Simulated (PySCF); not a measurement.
`C=CCBBr`. Computed with PySCF, PBE0-D3(BJ)/def2-SVP geometry optimisation, gas phase.

```
atom  x, y, z in Å
C1     1.2079    0.2789    0.0390
C2     0.0869   -0.3922    0.3055
C3    -1.0931   -0.4891   -0.6044
B4    -2.4857   -0.0011   -0.0973
Br5   -2.8443    0.3682    1.7398
H6     1.3491    0.8125   -0.9069
H7     2.0278    0.3230    0.7602
H8    -0.0065   -0.9047    1.2704
H9    -0.8949   -0.0226   -1.5858
H10   -1.3024   -1.5544   -0.8545
H11   -3.4227    0.1202   -0.8467
```

How far are the heavy atoms from their best plane (unweighted least squares)?

0.244 Å rms; C1 0.30, C2 0.38, C3 0.12, B4 0.22, Br5 0.03 Å (magnitudes).

Which two atoms are farthest apart?

H7···H11, 5.69 Å; the next longest distance is 4.98 Å.

Work out the bond lengths C2–C3, C2–H8, C3–B4, C3–H9, C3–H10, B4–Br5 in Å.

For C2–C3 the difference vector is (-1.1800, -0.0969, -0.9099) Å, of length 1.4932 Å. C2–C3 1.493; C2–H8 1.097; C3–B4 1.560; C3–H9 1.105; C3–H10 1.114; B4–Br5 1.908 Å.

Where is the centre of mass (commonest isotopes), and what is the radius of gyration?

Mass 131.975 u; centre at (-1.907, 0.156, 0.992) Å; Rg = √(Σ m r²/M) = 1.779 Å. As Ia + Ib + Ic = 2 Σ m r², the three principal moments sum to 835.1 u·Å².

What is the repulsion energy of the bare nuclei, Σ ZA·ZB/RAB?

268.68 Eh over 55 pairs, with full nuclear charges and distances in bohr; the largest single term is 48.54 Eh (B4 with Br5).

What are the angles H6–C1–H7, C1–C2–H8, C3–C2–H8, C1–C2–C3, B4–C3–H10, B4–C3–H9, C3–B4–Br5?

From the scalar product of the two bond vectors; for H6–C1–H7 it is -0.5429 Å² over 1.0952 × 1.0928 Å², cos θ = -0.4536. H6–C1–H7 117.0°; C1–C2–H8 118.9°; C3–C2–H8 116.0°; C1–C2–C3 125.1°; B4–C3–H10 101.8°; B4–C3–H9 108.5°; C3–B4–Br5 122.8°.

Give the dihedral angles C2–C3–B4–Br5, H7–C1–C2–H8, H8–C2–C3–H9.

C2–C3–B4–Br5 -13° (synperiplanar); H7–C1–C2–H8 0° (synperiplanar); H8–C2–C3–H9 -175° (antiperiplanar). Dihedral signs follow IUPAC: positive where, seen along the central bond, the front bond turns clockwise onto the rear one.

How far apart are these pairs, which share no bond: C1···B4, C2···H6, C2···H7, B4···H7, Br5···H11?

C1···B4 3.707 Å (3 bonds apart); C2···H6 2.125 Å (2 bonds apart); C2···H7 2.118 Å (2 bonds apart); B4···H7 4.606 Å (4 bonds apart); Br5···H11 2.662 Å (2 bonds apart).

Write the matrix of distances between heavy atoms (Å, lower triangle).

```
C1    0.000
C2    1.333  0.000
C3    2.510  1.493  0.000
B4    3.707  2.633  1.560  0.000
Br5   4.396  3.351  3.049  1.908  0.000
```

No PBE0-D3(BJ)/def2-SVP frequencies stand behind this structure, so it isn't proved a minimum. One conformer, not necessarily the lowest.

The PBE0-D3(BJ)/def2-SVP geometry optimisation behind this (11 atoms in its input) took 37 s of wall time on one thread of Arm Neoverse V1, with a peak memory of 0.5 GiB. The host was shared with other jobs.
